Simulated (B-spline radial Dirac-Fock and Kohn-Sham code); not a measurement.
Level of theory: configuration-average Dirac-Fock orbitals; a B-spline atomic structure program.

**Question.** This computed X-ray form factor belongs to an atom or ion in its tabulated ground configuration. Which?

| sin θ/λ (Å⁻¹) | f₀ |
| --- | --- |
| 0.1 | 18.984 |
| 0.15 | 18.964 |
| 0.2 | 18.936 |
| 0.3 | 18.857 |
| 0.4 | 18.747 |
| 0.45 | 18.680 |
| 0.5 | 18.607 |
| 0.7 | 18.241 |
| 5 | 6.438 |

**Answer.** Pu⁷⁵⁺, with 19 electrons in [Ar] 3d1. f₀ tends to the number of electrons as s goes to zero, which the first rows give only roughly, and the rate of fall reflects the nuclear charge, 94.

**Question.** This computed X-ray form factor belongs to an atom or ion in its tabulated ground configuration. Which?

```
sin θ/λ (Å⁻¹)      f₀
         0.08  13.994
         0.09  13.992
         0.17  13.972
         0.61  13.652
         0.76  13.468
         0.93  13.217
         1.42  12.303
         2.16  10.639
         2.66   9.521
```

**Answer.** Ra⁷⁴⁺, with 14 electrons in [Ne] 3s2 3p2. f₀ tends to the number of electrons as s goes to zero, which the first rows give only roughly, and the rate of fall reflects the nuclear charge, 88.

**Question.** This computed X-ray form factor belongs to an atom or ion in its tabulated ground configuration. Which?

```csv
sin θ/λ (Å⁻¹),f₀
0.12,28.943
0.15,28.910
0.18,28.871
0.49,28.068
0.59,27.665
1.08,24.904
1.32,23.226
3.6,9.306
4.4,7.072
```

**Answer.** Pa⁶²⁺, with 29 electrons in [Ar] 3d10 4s1. f₀ tends to the number of electrons as s goes to zero, which the first rows give only roughly, and the rate of fall reflects the nuclear charge, 91.

**Question.** This computed X-ray form factor belongs to an atom or ion in its tabulated ground configuration. Which?

```
sin θ/λ (Å⁻¹)      f₀
         0.15  72.924
         0.45  51.026
          0.6  43.435
          1.1  27.110
          1.2  24.823
          1.8  16.523
          2.5  12.545
            3  10.266
          3.5   8.285
```

**Answer.** Tl⁺, with 80 electrons in [Xe] 4f14 5d10 6s2. f₀ tends to the number of electrons as s goes to zero, which the first rows give only roughly, and the rate of fall reflects the nuclear charge, 81.

**Question.** This computed X-ray form factor belongs to an atom or ion in its tabulated ground configuration. Which?

```csv
sin θ/λ (Å⁻¹),f₀
0.1,10.997
0.19,10.990
0.23,10.985
0.33,10.969
0.78,10.829
1.1,10.665
1.56,10.350
1.86,10.102
3.73,8.189
```

**Answer.** Fm⁸⁹⁺, with 11 electrons in [Ne] 3s1. f₀ tends to the number of electrons as s goes to zero, which the first rows give only roughly, and the rate of fall reflects the nuclear charge, 100.
